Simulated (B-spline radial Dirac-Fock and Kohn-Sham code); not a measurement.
The Og atom: differential elastic cross section for electrons at 458 eV

Calculated with a radial finite-basis atomic code, using relativistic (Dirac) partial waves in the static field of the Dirac-Fock atom with Furness-McCarthy exchange, without polarisation or absorption potentials.

| θ (°) | dσ/dΩ (Å²/sr) | Sherman function |
| --- | --- | --- |
| 0 | 59.3 | 0.000 |
| 0.5 | 59.1 | 0.000 |
| 1 | 58.4 | 0.000 |
| 2 | 55.6 | 0.001 |
| 4 | 45.9 | 0.002 |
| 8 | 23.4 | 0.004 |
| 12 | 9.35 | 0.003 |
| 16 | 3.21 | -0.010 |
| 24 | 0.302 | -0.190 |
| 32 | 0.541 | 0.040 |
| 45 | 0.349 | 0.230 |
| 60 | 0.0469 | -0.649 |
| 75 | 0.210 | -0.237 |
| 90 | 0.00986 | 0.090 |
| 105 | 0.0631 | 0.142 |
| 120 | 0.00977 | -0.594 |
| 135 | 0.0824 | -0.094 |
| 150 | 0.0223 | 0.024 |
| 165 | 0.153 | 0.015 |
| 180 | 0.466 | 0.000 |

The total elastic cross section is 5.90 Å², the first transport cross section 1.04 Å² and the second, weighted with (3/2) sin²θ, 1.44 Å². The mean deflection is ⟨1 − cos θ⟩ = 0.176, and 5.3 % of the collisions scatter beyond 90°.

On this grid of angles the cross section has minima near 24°, 60°, 90°, 120°, 150°, from interference among the few low partial waves with large phase shifts.
